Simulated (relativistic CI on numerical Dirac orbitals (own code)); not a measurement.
# Line list: Electric-dipole lines, Sg³⁺

Calculated at this level of theory: Dirac-Coulomb-Breit CI, KLI orbitals optimised for each configuration, model QED (radiative potential, 1s self-energy scaled to tabulated hydrogen-like ionisation energies), valence Slater integrals scaled by 0.85, P86 correlation energy added to each configuration (own radial code, finite nucleus).

Configurations in the expansion (outside the closed core [Xe] 4f14 5d10 5f14 6s2): 6p⁶6d³, 6p⁶6d²7s, 6p⁶6d²7p, 6p⁶6d7s7p, 6p⁶6d²6f, 6p⁶6d²8s, 6p⁶6d²7d, 6p⁶6d²8p, 6p⁶6d6f7s, 6p⁶6d²9s, 6p⁶6d²8d, 6p⁶6d²7f, 6p⁶6d²9p, 6p⁶6d²5g, 6p⁵6d⁴, 6p⁶6d²9d, 6p⁶6d7p8s, 6p⁵6d³6f, 6p⁶6d5g6f, 6p⁶6d5g7p, 6p⁶6d7s², 6p⁶7s²7p, 6p⁶6f7s², 6p⁶7s²8s, 6p⁶7s²7d, 6p⁶7s²8p, 6p⁶6d7s8s, 6p⁶7s7p8s, 6p⁶6f7s8s, 6p⁶7s8s², 6p⁶7s7d8s, 6p⁶7s8s8p, 6p⁶6d6f², 6p⁶6f²7s, 6p⁶6f²7p, 6p⁶6f³, 6p⁶6f²8s, 6p⁶6f²7d, 6p⁶6f²8p, 6p⁶6d7p², 6p⁶7s7p², 6p⁶7p³, 6p⁶6f7p², 6p⁶7p²8s, 6p⁶7p²7d, 6p⁶7p²8p, 6p⁶6d5g², 6p⁶5g²7s, 6p⁶5g²7p, 6p⁶5g²6f, 6p⁶5g²8s, 6p⁶5g²7d, 6p⁶5g²8p, 6p⁶6d5g7s, 6p⁶5g7s², 6p⁶5g7s7p, 6p⁶5g6f7s, 6p⁶5g7s8s, 6p⁶5g7s7d, 6p⁶5g7s8p, 6p⁶6d6f7p, 6p⁶6f7s7p, 6p⁶6f7p8s, 6p⁶6f7p7d, 6p⁶6f7p8p. Double excitations out of closed p, d and f shells are left out; levels of such configurations are missing from the list, as are those of other unlisted configurations, and high levels can miss mixing partners. These lack a partner that the ground configuration has and come out too high: 6p⁶6d²9s, 6p⁶6d²8d, 6p⁶6d²7f, 6p⁶6d²9p, 6p⁶6d²5g.

| λ vac (Å) | Lower | Upper | A (s⁻¹) | gf | Branching (%) |
| --- | --- | --- | --- | --- | --- |
| 536.75 | 6p⁶6d²7s ⁴F7/2 [9] | 6p⁶6d6f7s ⁴G°9/2 [350] | 7.45e+09 | 3.22e+00 | 50.2 |
| 548.19 | 6p⁶6d²7s ⁴F5/2 [4] | 6p⁶6d²6f ²G°7/2 [286] | 5.73e+09 | 2.07e+00 | 59.9 |
| 553.55 | 6p⁶6d²7s ⁴F9/2 [16] | 6p⁶6d6f7s ⁴G°11/2 [351] | 9.60e+09 | 5.29e+00 | 57.1 |
| 565.20 | 6p⁶6d³ ⁴F5/2 [3] | 6p⁶6d²6f ⁴G°7/2 [227] | 3.51e+09 | 1.34e+00 | 59.0 |
| 571.93 | 6p⁶6d³ ⁴F7/2 [7] | 6p⁶6d²6f ²H°9/2 [245] | 4.24e+09 | 2.08e+00 | 66.3 |
| 575.03 | 6p⁶6d³ ²G9/2 [8] | 6p⁶6d²6f ²H°11/2 [254] | 5.28e+09 | 3.14e+00 | 59.3 |
| 576.47 | 6p⁶6d³ ⁴F3/2 [1] | 6p⁶6d²6f ⁴F°3/2 [163] | 5.99e+09 | 1.19e+00 | 81.0 |
| 578.12 | 6p⁶6d³ ²G9/2 [8] | 6p⁶6d²6f ⁴G°11/2 [246] | 5.67e+09 | 3.41e+00 | 55.5 |
| 580.59 | 6p⁶6d³ ⁴F3/2 [1] | 6p⁶6d²6f ⁴G°5/2 [160] | 7.51e+09 | 2.28e+00 | 86.2 |
| 581.98 | 6p⁶6d³ ²H11/2 [22] | 6p⁶6d²6f ²I°13/2 [339] | 8.03e+09 | 5.71e+00 | 99.4 |
| 588.91 | 6p⁶6d²7s ²G9/2 [24] | 6p⁶6d²6f ²H°11/2 [344] | 1.22e+10 | 7.61e+00 | 78.0 |
| 619.52 | 6p⁶6d³ ⁴F5/2 [3] | 6p⁶6d²6f ²G°7/2 [147] | 2.85e+09 | 1.31e+00 | 53.1 |
| 1127.7 | 6p⁶6d²7s ²G9/2 [30] | 6p⁶6d7s7p ²F°7/2 [98] | 3.79e+09 | 5.78e+00 | 71.4 |
| 1134.6 | 6p⁶6d²7s ²G9/2 [24] | 6p⁶6d²7p ²G°9/2 [90] | 2.57e+09 | 4.96e+00 | 65.1 |
| 1145.2 | 6p⁶6d²7s ⁴F3/2 [2] | 6p⁶6d²7p ⁴F°3/2 [56] | 2.32e+09 | 1.83e+00 | 57.9 |
| 1145.8 | 6p⁶6d²7s ⁴F7/2 [9] | 6p⁶6d²7p ⁴G°9/2 [66] | 1.91e+09 | 3.75e+00 | 60.5 |
| 1154.5 | 6p⁶6d²7s ⁴F5/2 [4] | 6p⁶6d²7p ²F°5/2 [61] | 1.51e+09 | 1.81e+00 | 38.3 |
| 1159.4 | 6p⁶6d²7s ⁴F9/2 [16] | 6p⁶6d²7p ⁴G°11/2 [76] | 1.56e+09 | 3.76e+00 | 57.8 |
| 1185.2 | 6p⁶6d³ ²H11/2 [22] | 6p⁶6d²7p ²G°9/2 [82] | 2.10e+09 | 4.43e+00 | 48.7 |
| 1529.9 | 6p⁶6d²7p ⁴G°11/2 [76] | 6p⁶6d²7d ⁴H13/2 [173] | 2.18e+09 | 1.07e+01 | 99.7 |

Terms are leading LS components. Brackets give the number of a level in order of energy, since labels repeat. The list gives strong lines, with weight on those to low levels, without lines whose two gauges differ by over a factor of 2.5, among the lowest 400 of 4367 levels, so that lines to higher ones, which can be the strongest, are missing, and without lines across small gaps between configurations, and without 30 lines that miss the measured interval by over 3.5 %, start from a term whose rates miss tabulated ones by over 60 %, have gauges far apart or, lacking measured levels, span too small a gap for the errors found; lines with a level outside our table were not tested and can miss by more. Levels whose partners in the same complex of configurations lie outside the list can be far off, and so can their lines. Rates are taken at the computed energies, electric ones in the length gauge.

Correlation outside the listed configurations is missing or only estimated: errors of thousands of cm⁻¹ between configurations and terms are usual at this charge. Rates and lifetimes follow the computed energies and can be off by large factors. The fine structure of a lone outer electron comes out too small, for d and f at times inverted, and misplaced configurations move strength between like terms.

LS names give the leading component of a level, which can be under half, so a name can repeat, a term be missing and a line seem to break the LS rules.

Time and hardware: the run behind this took 16 s (wall time) on one thread of Intel Xeon Platinum 8375C (Ice Lake). The host was shared with other jobs.
